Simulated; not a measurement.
Reaction (ligand exchange at the Si–O bond): `C#C[SiH2]O` + `BO` → `BO[SiH2]C#C` + H₂O

Isolated molecules relaxed with PBE0-D4/def2-TZVP; ΔE leaves out vibrations. CCSD(T)/CBS is the MP2 limit (def2-TZVPP, def2-QZVPP) plus CCSD(T) − MP2 in def2-TZVPP, frozen cores. This one scheme is used for every species. DFT in def2-TZVPP. HSE06 is defined as in plane-wave codes. One conformer a species, not always the lowest.

```
   level  ΔE (eV)
HSE06-D4     0.09
PBE-QIDH     0.09
```

What does CCSD(T)/CBS give? (Best estimate.)

The program gave: +0.04 eV. The listed levels differ from it by 0.05, 0.05 eV.

Largest T1 diagnostic among the species: 0.014.

From BLYP to BHLYP (50 % exact exchange), in def2-TZVPP and without D4, ΔE moves by −0.05 eV. Leaving LDA and LC-ωPBE aside and taking each functional with its dispersion term where it has one, the values, not all of them listed here, spread over 0.07 eV, from BHLYP-D4 to PBE-D4. The D4 term adds −0.04 eV with B3LYP and −0.03 eV with PBE0; it sums over pairs of atoms, weighted by their polarisabilities, and B3LYP, whose exchange is more repulsive, gets the larger term.

B3LYP here is the variant with VWN-RPA as its local correlation; programs differ in this.

CCSD(T)/CBS has its own doubt, a few kJ/mol and more with outer-core shells, so smaller differences from it don't rank the levels.

Wall times of runs on species here (3 to 10 atoms): HSE06-D4/def2-TZVPP single point, 0.86 s; PBE0-D4/def2-TZVP vibrational analysis (4 runs), 0.8 s to 2.5 min each. They ran on 2 threads of Arm Neoverse V1 or Intel Xeon Platinum 8488C (where recorded). Some hosts were shared, so the times are rough. The program was a development build.
